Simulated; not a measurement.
The numbers below are computed, except where a source is named.
Br, 35 electrons, occupied as [Ar] 3d10 4s2 4p5 (the NIST ground configuration).

Level of theory: scalar-relativistic Kohn-Sham, r2SCAN, spin-polarised, spherical densities, finite nucleus; open shells are filled with parallel spins first; meta-GGA in the generalised Kohn-Sham scheme; Fermi nuclear charge, rms radius 4.1629 fm (a radial shooting solver on a logarithmic mesh with Libxc functionals).

Energy parts (eV):
| part | energy |
|---|---|
| total | -70935.872 |
| kinetic | 72472.240 |
| electron-nucleus | -171045.398 |
| Hartree | 30154.130 |
| exchange-correlation | -2516.844 |

Orbitals (lengths in bohr, moments of r in powers of bohr; <r^-3> diverges for s and p1/2):
| orbital | occ. | eigenvalue (eV) | <r^-3> |
|---|---|---|---|
| 1s up | 1 | -13352.71 | - |
| 1s down | 1 | -13352.62 | - |
| 2s up | 1 | -1747.033 | - |
| 2s down | 1 | -1747.016 | - |
| 2p up | 3 | -1538.725 | 1357 |
| 2p down | 3 | -1538.656 | 1357 |
| 3s up | 1 | -244.2381 | - |
| 3s down | 1 | -244.1582 | - |
| 3p up | 3 | -177.6572 | 196.8 |
| 3p down | 3 | -177.5609 | 196.8 |
| 3d up | 5 | -68.0261 | 23.19 |
| 3d down | 5 | -67.8920 | 23.22 |
| 4s up | 1 | -21.3773 | - |
| 4s down | 1 | -20.3458 | - |
| 4p up | 3 | -8.6104 | 14.35 |
| 4p down | 2 | -7.6675 | 14.07 |

The highest occupied level is 4p down at -7.667 eV. The spin density at the nucleus is 0.1232 e/bohr^3 (1s -0.1763, 2s 0.0966, 3s 0.1981, 4s 0.0047).

Cost: the calculation behind this took 0.29 s of wall time on one thread (processor not recorded).
